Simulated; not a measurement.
Task: These are the eigenvalues of the occupied orbitals of an atom or ion with whole-number occupations (hartree). Method: Dirac Kohn-Sham, PBEsol, spin-unpolarised, spherical densities, point nucleus; computed with a radial shooting solver on a logarithmic mesh with Libxc functionals.

1s1/2: -5797.935
2s1/2: -1138.433
2p1/2: -1100.931
2p3/2: -836.0846
3s1/2: -298.9888
3p1/2: -282.1652
3p3/2: -219.1984
3d3/2: -194.3357
3d5/2: -182.6746
4s1/2: -82.33175
4p1/2: -74.53598
4p3/2: -57.14009
4d3/2: -45.33531
4d5/2: -42.33565
4f5/2: -26.77814
4f7/2: -25.92577
5s1/2: -20.43117
5p1/2: -17.15336
5p3/2: -12.48245
5d3/2: -7.81500
5d5/2: -7.13574
6s1/2: -4.04561
6p1/2: -3.01865
6p3/2: -2.22396
5f5/2: -1.90429
5f7/2: -1.79281
7s1/2: -1.09771

Which element is it, and in what charge state? The configuration may be excited. Open shells, if any, fill j = l - 1/2 first.

Result: Z = 104, rutherfordium, charge +3: Rf3+ in [Hg] 5f14 6p5 7s2. The list shows which subshells hold electrons but not how many an open one holds; the 1s level, -5797.9 hartree, gives Z - s = 107.7 by -(Z - s)^2/2, which with screening and relativity narrows Z to a few neighbours, and the depths of the outer levels then fix element, charge and occupations together.

Cost: the run behind this took 0.27 s of wall time on one thread (processor not recorded).
